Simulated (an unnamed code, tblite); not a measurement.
Removing and adding an electron: RuCO tetrabenzoporphyrin (C₃₇H₂₀N₄ORu). Charge 0, multiplicity 1. Geometry: PBE-D4/def2-SVP. The unnamed code, gas phase; energy differences of separate SCF runs; the oxidised species was run as a doublet alone; the reduced species was run as a doublet alone.

```xyz
63

C    -3.350    3.205   -4.869
C    -3.871    3.972   -3.800
C    -3.487    3.719   -2.477
C    -2.567    2.684   -2.238
C    -2.045    1.915   -3.309
C    -2.436    2.171   -4.635
C    -1.139    0.945   -2.713
C    -0.417   -0.011   -3.425
C     0.437   -0.977   -2.899
N     0.733   -1.144   -1.559
C     1.613   -2.205   -1.446
C     2.149   -2.687   -0.254
C     1.892   -2.215    1.031
N     1.060   -1.157    1.347
C     1.070   -1.002    2.721
C     0.355   -0.041    3.432
C    -0.505    0.921    2.907
N    -0.788    1.099    1.565
C    -1.682    2.147    1.453
C    -2.212    2.635    0.261
C    -1.962    2.158   -1.024
N    -1.115    1.111   -1.341
C    -2.000    2.663    2.776
C    -2.842    3.697    3.223
C    -2.921    3.938    4.599
C    -2.177    3.162    5.519
C    -1.340    2.130    5.079
C    -1.255    1.885    3.697
C     1.934   -2.007    3.321
C     2.285   -2.296    4.651
C     3.165   -3.359    4.889
C     3.685   -4.126    3.820
C     3.336   -3.845    2.494
C     2.455   -2.776    2.250
C     1.890   -2.755   -2.764
C     2.692   -3.821   -3.206
C     2.737   -4.091   -4.579
C     1.993   -3.314   -5.499
C     1.190   -2.254   -5.063
C     1.144   -1.977   -3.685
H    -3.670    3.427   -5.898
H    -4.588    4.779   -4.014
H    -3.898    4.321   -1.652
H    -2.037    1.579   -5.473
H    -0.546   -0.011   -4.516
H     2.838   -3.540   -0.335
H     0.472   -0.050    4.524
H    -2.912    3.478    0.343
H    -3.426    4.305    2.515
H    -3.571    4.743    4.974
H    -2.259    3.375    6.595
H    -0.765    1.531    5.802
H     1.885   -1.705    5.490
H     3.457   -3.603    5.921
H     4.375   -4.956    4.037
H     3.745   -4.448    1.669
H     3.274   -4.431   -2.499
H     3.359   -4.919   -4.952
H     2.048   -3.550   -6.573
H     0.614   -1.656   -5.786
Ru    0.093    0.078   -0.010
C     1.454    1.207   -0.158
O     2.353    1.953   -0.255
```

In the def2 sets Ru takes a core potential; there is no spin–orbit coupling. The xTB rows come from tblite. Single mean-field runs in def2-SVP are fitted with def2-universal-jkfit. HOMO above LUMO, or a gap near zero within one spin, warns that the state may not be the lowest or that an electron is smeared out.

| level | −HOMO (eV) | vertical IE (eV) | −LUMO (eV) | vertical EA (eV) | HOMO–LUMO gap (eV) | IE − EA (eV) | remarks |
| --- | --- | --- | --- | --- | --- | --- | --- |
| GFN2-xTB | 9.32 | 11.07 | 8.06 | 6.59 | 1.26 | 4.49 | – |
| PBE-D4/def2-SVP | 4.65 | 6.12 | 2.86 | 1.47 | 1.79 | 4.65 | HOMO above zero (-1 doublet), gap within one spin near zero (-1 doublet), restricted SCF unstable in HF (singlet) |
| PBE0-D4/def2-SVP | 5.19 | 6.15 | 2.37 | 1.48 | 2.81 | 4.68 | restricted SCF unstable in HF (singlet) |

Estimate the rows for GFN1-xTB, r2SCAN-D4/def2-SVP.


```tsv
level	−HOMO (eV)	vertical IE (eV)	−LUMO (eV)	vertical EA (eV)	HOMO–LUMO gap (eV)	IE − EA (eV)	remarks
GFN1-xTB	10.46	11.93	8.96	7.52	1.49	4.41	–
r2SCAN-D4/def2-SVP	4.77	6.13	2.88	1.51	1.89	4.62	restricted SCF unstable in HF (singlet)
```

   A HOMO above zero means that the electron is unbound at that level or that self-interaction error raises the level; the energy of removing that electron tells which. Raw xTB energy differences between charge states are shifted by several eV; the methods need an empirical correction for them. Sets without diffuse functions give affinities that are too small.

Wall times with 63 atoms in the input: PBE-D4/def2-SVP single point in the unnamed code (3 runs), 8 to 23 s each on one NVIDIA H100 GPU, with 5 threads; r2SCAN-D4/def2-SVP single point in the unnamed code (3 runs), 12 to 37 s each on one NVIDIA H100 GPU, with 5 threads; PBE0-D4/def2-SVP single point in the unnamed code (3 runs), 8 to 52 s each on one NVIDIA H100 GPU, with 5 threads. They ran on 5 threads of AMD EPYC 7R13, plus one NVIDIA H100 GPU. The times give a sense of scale, and aren't a controlled comparison. The hosts and some GPUs were shared, and the unnamed code was a development build.
